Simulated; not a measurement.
Q: Coulomb parameter of the 4d shell of the rhodium ion Rh+ in the model configuration [Kr] 4d6.5 5p1.5, as a second difference U = [E(n + 0.5) + E(n - 0.5) - 2 E(n)] / (0.5)^2 with all orbitals relaxed. "Bare": the charge of the atom changes with n. "Screened": the 5p shell takes up the change at fixed total charge, which measures U(4d,4d) + U(5p,5p) - 2 U(4d,5p). All-electron calculation, Dirac Kohn-Sham, LDA (Slater exchange, Perdew-Wang correlation), spin-unpolarised, spherical densities, point nucleus; open shells are shared between the two j in proportion to 2j + 1. Program: a radial shooting solver on a logarithmic mesh with Libxc functionals. Estimate both.

A: U(bare) = 11.804 eV, U(screened by 5p) = 3.035 eV.

Run times: 5 timed runs behind this needed 0.14 to 0.15 s of wall time each (median 0.15 s), on one thread (processor not recorded).
